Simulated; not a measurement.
Reactions of `[F][Al]([F])[SH]`.

Program: an electronic-structure code. Geometries: PBE0-D4/def2-TZVP. ΔE: electronic, gas phase. CCSD(T)/CBS is the MP2 limit (def2-TZVPP, def2-QZVPP) plus CCSD(T) − MP2 in def2-TZVPP, frozen cores. This one scheme is used for every species. DFT in def2-TZVPP. For Ge, Se outer-core shells are correlated without core-valence functions, which leaves a few kJ/mol of doubt a bond. Scalar relativity is left out up to krypton. Each species was taken in one conformer, which may not be the lowest. Close contacts that the SMILES don't draw, and that count in the energies: H···Al 2.02 Å in `B[NH][Al]([F])[SH]`.

| reaction | PBE-D4 (kJ/mol) | PBE0-D4 (kJ/mol) | CCSD(T)/CBS(def2) (kJ/mol) |
| --- | --- | --- | --- |
| `[F][Al]([F])[SH]` + `[OH][Ge][SH]` → `[F][Al]([SH])[SH]` + `[OH][Ge][F]` | 35 | 36 | 41 |
| `[F][Al]([F])[SH]` + `CC(C)N` → `CC(C)[NH][Al]([F])[F]` + H₂S | 24 | 25 | 21 |
| `[F][Al]([F])[SH]` + `BN` → `B[NH][Al]([F])[SH]` + H–F | 106 | 104 | 107 |
| `[F][Al]([F])[SH]` + `[SeH][SiH]1C[SiH2]1` → `[F][Al]([F])[SeH]` + `S[SiH]1C[SiH2]1` | 0 | 0 | 1 |

Largest T1 diagnostic: 0.015, for `[OH][Ge][F]`.

Wall-clock times of runs on species here: PBE0-D4/def2-TZVP vibrational analysis (11 runs), 1.2 s to 2.7 min each. They ran on 2 to 4 threads of various AMD EPYC, Arm Neoverse and Intel Xeon processors (where recorded). Some shared hosts; development build.
